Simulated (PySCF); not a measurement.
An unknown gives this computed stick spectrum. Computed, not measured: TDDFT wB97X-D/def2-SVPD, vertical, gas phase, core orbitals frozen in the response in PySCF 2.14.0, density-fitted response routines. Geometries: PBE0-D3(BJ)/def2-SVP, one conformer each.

| state | E (eV) | λ (nm) | f |
| --- | --- | --- | --- |
| S1 | 3.46 | 357.9 | 0.0000 |
| S2 | 5.15 | 240.7 | 0.183 |
| S3 | 6.15 | 201.7 | 0.110 |
| S4 | 6.47 | 191.6 | 0.0041 |
| S5 | 6.63 | 187.1 | 0.0049 |
| S6 | 7.09 | 174.8 | 0.013 |

Question: Which structure fits?
A. `[AlH3-][N@@H+](CC=C)C`
B. `CC(C)CC(N)=S`
C. `C/C=C/[CH2][AlH2-][NH3+]`
D. `[NH3+][AlH2-][CH]1CCC1`

Answer: B. Its S1, at 3.46 eV, is the lowest among the candidates; the nearest of the others has S1 at 5.64 eV. S1 is HOMO→LUMO (98%). S1 has the pattern of n→π* at C=S. At the same level the other candidates give, for their lowest levels:
- `C/C=C/[CH2][AlH2-][NH3+]`: 5.64 eV (f 0.030); 5.87 eV (f 0.314); 6.48 eV (f 0.038); 6.67 eV (f 0.028); 6.72 eV (f 0.004); T1 4.03 eV; HOMO -7.89, LUMO 1.41 eV
- `[NH3+][AlH2-][CH]1CCC1`: 5.80 eV (f 0.006); 6.30 eV (f 0.025); 6.54 eV (f 0.007); 7.04 eV (f 0.000); 7.26 eV (f 0.092); T1 5.69 eV; HOMO -8.35, LUMO 1.13 eV
- `C=CC[N@@H+](C)[AlH3-]`: 6.64 eV (f 0.007); 6.73 eV (f 0.017); 7.33 eV (f 0.303); 7.42 eV (f 0.022); 7.52 eV (f 0.124); T1 4.48 eV; HOMO -9.26, LUMO 1.09 eV

The values belong to the conformer `[CH3:1][CH:2]([CH3:3])[CH2:4][C:5]([NH2:6])=[S:7]`: C1–C2–C4–C5 61°, C2–C4–C5–N6 -120°, H–N6–C5–C4 0°, H–N6–C5–C4 180°.
Triplets come from the Tamm–Dancoff approximation.

Run times: 4 timed runs behind this (TDDFT wB97X-D/def2-SVPD; inputs of 18 atoms) took 43 s to 4 min of wall time each, on one thread of AMD EPYC 7B13 (where recorded). Some hosts were shared, so the times are rough.
